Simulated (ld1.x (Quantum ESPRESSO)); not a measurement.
**Tl (Z = 81): RRKJ pseudisation with PW91, fully relativistic reference atom.**

Input for ld1.x (Quantum ESPRESSO) 7.5:

```
&input
   title='Tl', zed=81., rel=2, dft='PW91', iswitch=3,
   config='[Xe] 4f14 5d10 6s2 6p1', rel_dist='average',
   nld=5, rlderiv=3.35, eminld=-3.0, emaxld=5.0, deld=0.02
 /
 &inputp
   pseudotype=2, tm=.false., lloc=2,
   nlcc=.true., rcore=1.45,
   file_pseudopw='Tl.UPF', file_wfcaegen='ae.wfc', file_wfcncgen='nc.wfc', file_beta='beta', file_chi='chi'
 /
3
6S  1  0   2.00   0.00  2.05  2.05  0.0
6P  2  1   1.00   0.00  3.10  3.10  0.0
5D  3  2  10.00   0.00  2.20  2.20  0.0
 &test
   configts(1)='5d10 6s2 6p1'
 /
```

Command:

```bash
ld1.x < Tl.in > Tl.out
```

The program printed (shortened: banner, matrices, multipoles, cross overlaps and the repeated all-electron block are left out):

```
[... start of the log left out ...]
     s(6P/6P) =  1.000000  <r> =   4.0535  <r2> =   19.6501  r(max) =   3.0209

     ------------------------ End of All-electron run ------------------------

     --------------------- Generating NC pseudopotential ---------------------

      Generating local pot.: lloc=2, j= 1.50, matching radius rcloc =   2.2000

      Generating local pot.: lloc=2, j= 2.50, matching radius rcloc =   2.2000

      Computing core charge for nlcc:

       r > 1.46 : true rho core
       r < 1.46 : rho core = a sin(br)/r    a=   4.71  b=   1.87

      Integrated core pseudo-charge :   4.60

     Fully relativistic calculation: |psi|^2

     Wfc 6S LC norm =  0.99991595 SC norm =  0.00008319 missing  0.00000086

     Wfc 6P LC norm =  0.99995753 SC norm =  0.00004234 missing  0.00000012

     Wfc 6P LC norm =  0.99997104 SC norm =  0.00002642 missing  0.00000255
     Message from routine compute phi:
     negative determinant

      ld=   0.055918 f2ae  0.872226 faenor  0.330180
           0        1282        1281   100.03807317994301

 %%%%%%%%%%%%%%%%%%%%%%%%%%%%%%%%%%%%%%%%%%%%%%%%%%%%%%%%%%%%%%%%%%%%%%%%%%%%%%
     Error in routine compute_chi (1):
     n is too large
 %%%%%%%%%%%%%%%%%%%%%%%%%%%%%%%%%%%%%%%%%%%%%%%%%%%%%%%%%%%%%%%%%%%%%%%%%%%%%%

     stopping ...
```

The run stopped because the Bessel-function wave could not be built (negative determinant in compute_phi), and the routine for χ then failed on it.

The run took about 0.16 s on one core of a shared server CPU.
